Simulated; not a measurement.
Ligand exchange: SiHBr3 + C2H4F2 → SiH(CH3)Br2 + CHBrF2

Species: SiHBr3 `Br[SiH](Br)Br`, singlet; C2H4F2 (1,1-difluoroethane) `CC(F)F`, singlet; SiH(CH3)Br2, singlet; CHBrF2 (bromodifluoromethane) `FC(F)Br`, singlet. The partners trade Br for CH3: Si–Br and C–CH3 bonds give way to Si–CH3 and C–Br.

Shapes, held fixed at every level: PBE0-D4/def2-TZVP. Programs: an electronic-structure code. The zero-point and thermal change to 298 K, harmonic and unscaled (PBE0-D4/def2-TZVP), is -5.2 kJ/mol.

(1) Estimate ΔH(298 K) of this reaction.

## Answers

(1) The highest level, CCSD(T)/def2-TZVPP, gives ΔH(298 K) = +111.1 kJ/mol; the levels span +102.7 to +126.1. The column of differences is taken from that level and isn't an error. No measured value is set beside it here. Relativity is left out for Br. Outer-core shells of Br are correlated, in sets that cover them unevenly.

```tsv
level	kind	ΔH(298 K) (kJ/mol)	less CCSD(T)/def2-TZVPP
HF/def2-TZVPP	Hartree–Fock	+126.1	+15.0
SPW92/def2-TZVPP	LDA	+103.9	-7.2
PBE-D4/def2-TZVPP	GGA	+102.7	-8.4
B2PLYP/def2-TZVPP	double hybrid	+111.8	+0.7
MP2/def2-SVP	perturbation theory	+124.3	+13.2
CCSD(T)/def2-SVP	coupled cluster or CI	+122.3	+11.2
CCSD/def2-SVP	coupled cluster or CI	+124.9	+13.8
CCSD(T)/def2-TZVPP	coupled cluster or CI	+111.1	0.0
```

Cost: 24 timed runs behind this (inputs of 5 to 8 atoms) took 0.6 s to 5.3 min of wall time each (median 4.8 s), on 2 to 4 threads of Arm Neoverse V1 or Intel Xeon Platinum 8488C (where recorded). Some hosts were shared with other jobs. The program was a development build.
